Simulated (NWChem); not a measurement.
```tsv
	SMILES	formula	geometry optimised at
A	[SH][Ca][Cl]	CaHSCl	PBE0/def2-SVP
B	C#C[Si@@H](N)F	C2H4FNSi	PBE0/def2-SVP
C	Cl[SiH2]F	SiH2ClF	B3LYP/6-31G* (spherical d)
D	CB(NC)Cl	C2H7BClN	PBE0/def2-SVP
```

**Question.** Rank by lowest singlet excitation energy, lowest first, as NWChem gives it at PBE0/6-31+G*, full TDDFT. Flexible species stand in one conformer each, which need not be the lowest.

**Answer.** A (3.47 eV), B (5.94 eV), D (6.44 eV), C (7.65 eV)
